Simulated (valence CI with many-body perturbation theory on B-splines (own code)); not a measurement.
Bh LXXXV: key properties

Computed by configuration interaction combined with many-body perturbation theory (CI+MBPT): five valence electrons over a frozen Dirac-Fock core [Ar], radial functions for each j: 7 s, 7 p, 8 d, 6 f, 4 g, 1 h, with the one-electron correlation potential Σ1 (screened to all orders), the two-electron term Σ2, the three-electron term Σ3, Breit, model QED; selected single and double excitations, second order for the rest, scaled by the run's own slope (own B-spline code, finite nucleus).

The last digits are not significant, and no measured levels were compared; by estimate large intervals hold to a few tenths of a per cent, small ones and those within an open d or f shell to about a per cent. The list stops below the first excitations out of the core. Only levels of the ground parity were solved; by the run's estimate the other parity begins above the list, which can be wrong where configurations are misplaced.

Levels are named by their leading jj configuration (3d3/2^4 stands for four electrons in 3d with j = 3/2), which in mixed levels can hold well under half, so a name can repeat and another be missing.

Rates and lifetimes use the calculated energies. Strong lines usually hold to 10 to 20 %, long lifetimes can be off by a factor of two.

What is the ground level?

(3d3/2^4 3d5/2) J=5/2, composition 29 % 3d⁵ ²D + 21 % 3d⁵ ²F + 21 % 3d⁵ ⁴P, g = 1.193.

How well does LS coupling describe the low levels?

Among the lowest 6 levels the leading LS term, summed over configurations, holds 35 % on average. For single configurations the figures are 35 % in LS and 100 % in jj coupling. Terms mix most in the J = 5/2 level at 382.85 eV, where the leading one holds 27 %.

What is the ionisation energy?

11979 eV; NIST lists 11980 ± 200 eV (theoretical).

Timing: the calculation behind this took 32 s on one thread of Arm Neoverse V1. The host was shared with other jobs.
